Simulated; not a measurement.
Input (RI-MP2/def2-TZVPPD):
A basis named .json is the Basis Set Exchange file of that set.

Input:
```yaml
crystal:
  periodic: [false, false, false]
  atoms:
    - {symbol: Sn, position_ang: [-0.01876508, 0.00590303, 0.48822962]}
    - {symbol: Cl, position_ang: [1.34296491, 1.56781976, -0.68648957]}
    - {symbol: Cl, position_ang: [-1.28777351, -1.58518162, -0.74947989]}
basis:
  gaussian:
    orbitals: def2-TZVPPD.json
    fitting: {mean_field: def2-universal-jkfit, correlation: def2-TZVPPD-RIFIT.json}
total_charge: -1
magnetization: {spin_polarized: true, initial_magnetization: 1}
correlation: {method: mp2, electrons: outside_noble_gas}
```

Output:

```
Functional definition: HF
integrals: 0.11 GiB planned
474 factors; integrals over basis functions are off by at most 1.4e0 eV
478 factors; integrals over basis functions are off by at most 7.9e-1 eV
mean field: 0.50 GiB planned
mean field evaluation 1: about -30816.8428 eV, gradient 1.1e1 eV
mean field evaluation 2: about -30817.4634 eV, gradient 6.1e0 eV
mean field evaluation 4: about -30817.6743 eV, gradient 6.0e-1 eV
mean field evaluation 8: about -30817.6878 eV, gradient 1.4e-6 eV
mean field -30817.68775787 eV, -1132.5291361226 hartree, gradient 1.4e-6 eV, S^2 0.779348; 0 other end points of the search recorded, 0 dependent functions left out
19 core orbitals not correlated
reference -30817.68775787 eV, -1132.5291361226 hartree; 10, 9 occupied and 129, 130 virtual orbitals, 478 factors
second order -12.62524599 eV of doubles, -0.00000000 eV of singles
Total energy: -30830.31300385 eV, -1132.9931053549 hartree
```

This state (charge -1, doublet) is run at the relaxed geometry of the species with charge 0 and multiplicity 3.
